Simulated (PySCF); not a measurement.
# Ionisation energy of Db⁵⁹⁺ by level of theory

Db⁵⁹⁺ [Kr] 4d10 (1S) → Db⁶⁰⁺ [Kr] 4d9 (2D), as a difference of total energies. Calculation: PySCF 2.14, in an uncontracted even-tempered set (18 s from 9.2 bohr⁻², ratio 2.5; 14 p from 12 bohr⁻², ratio 2.5; 8 d from 12 bohr⁻², ratio 2.5; 4 f from 57 bohr⁻², ratio 2.7; 3 g from 86 bohr⁻², ratio 2.7); the spin-free X2C one-electron Hamiltonian (Gaussian nucleus). Correlated levels: outer shells: [Ar] 3d10 frozen; virtual orbitals above 40 to 60 times the deepest correlated orbital energy dropped. The calculations carry no spin-orbit coupling.

```csv
method,ionisation energy (eV)
UHF,4020.8
MP2 (outer shells),4021.3
SCS-MP2 (outer shells),4021.2
CCSD (outer shells),4021.2
CCSD(T) (outer shells),4021.2
```

Breit and QED terms and the two-electron picture change are absent.

The reference lies between the lowest fine-structure levels, while these numbers refer to the centres of the terms.

For comparison: 3975 ± 7 eV (theoretical estimate listed by NIST; NIST Atomic Spectra Database, ionization energies).
